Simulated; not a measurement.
Trial structure: WOCl4, start shape: pentagonal planar.

```xyz
6

W      0.0963     0.0000     0.0000
O      2.1128     0.0000     0.0000
Cl     0.8980     2.4674     0.0000
Cl    -2.0026     1.5249     0.0000
Cl    -2.0026    -1.5249     0.0000
Cl     0.8980    -2.4674     0.0000
```
Charge 0, spin multiplicity 1.

Task: Does this structure survive relaxation with PBE0/def2-TZVP with def2 ECPs, restricted, and what comes out?

Result: After 22 energy evaluations the energy has fallen by 110.3 kcal/mol and it ends as a complex of Cl2OW + Cl2 (closest contact Cl5···Cl6 3.7 Å). Against the intended bonding: No longer counted as bonds: W1–Cl4 (2.59 → 5.14 Å), W1–Cl5 (2.59 → 4.08 Å). Newly counted as bonds: Cl4–Cl5 (3.05 → 1.98 Å). The end point (Cs): very flat minimum (lowest mode 9i cm⁻¹; its symmetry is not resolved).

Final geometry:
```xyz
6

W      1.5094    -0.1661     0.0003
O      3.1747    -0.0941     0.0009
Cl     0.5637     1.8484     0.0010
Cl    -3.4350     1.2229    -0.0011
Cl    -2.5524    -0.5517    -0.0017
Cl     0.7395    -2.2594     0.0007
```

Another start of this set ends 100.3 kcal/mol lower at this level (square pyramidal, O at the apex, trans Cl/Cl, Cl/Cl; C4v). Spin–orbit coupling is left out, which matters for heavy atoms. The multiplicity was held at 1; other spin states were not compared, and one may lie lower. Distances between the pieces and their soft modes are only loosely converged. Bonds are judged by distance (1.2 times the sum of covalent radii, 1.32 for bridging hydrogen, 1.5 where pieces are held stiffly; atoms across a flat four-ring of two O, N, S or halogen bridges, and doubly bridged s-block atoms, are not joined).
